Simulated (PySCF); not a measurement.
H3Al, charge +1, doublet (typed; the unrestricted solution is spin-contaminated), at a GFN2-xTB geometry of the parent, the pyramidal AlH3 anion, not relaxed for the cation (such geometries of metal compounds can be far from the true shape) (a state made from the parent by changing its charge; the spin is typed, not shown lowest).

Input for PySCF:
```python
from pyscf import gto, scf

mol = gto.M(
    atom='''
Al   -0.12972065   -0.01446946    0.05836432
H     1.19133358   -0.37622840    1.03675527
H     0.28965596    1.51791039   -0.49772732
H     0.20537886   -0.95357897   -1.29776411
''',
    basis='def2-tzvp',
    charge=1,
    spin=1,
    verbose=4,
)

mf = scf.UHF(mol)
mf.kernel()
```

Problem. What does this run give for the total energy, number of basis functions, Mulliken (on the basis functions themselves) charges in atom order, nuclear repulsion energy, HOMO energy?

Solution. 
```
Item                                                                                             Result
------------------------------------------------------------------  -----------------------------------
total energy                                                                               -243.2248 Eh
number of basis functions                                                                            55
Mulliken (on the basis functions themselves) charges in atom order  Al1 0.61, H2 0.19, H3 0.01, H4 0.19
nuclear repulsion energy                                                                     12.8716 Eh
HOMO energy                                                                                   -16.78 eV
```

These values belong to the state on which the SCF converged, which isn't shown to be the lowest. The three H atoms are equivalent in this geometry, so their unequal charges mark a broken-symmetry solution, and which H differs from the other two is arbitrary. The HOMO is the highest occupied level of either spin, here a beta one.
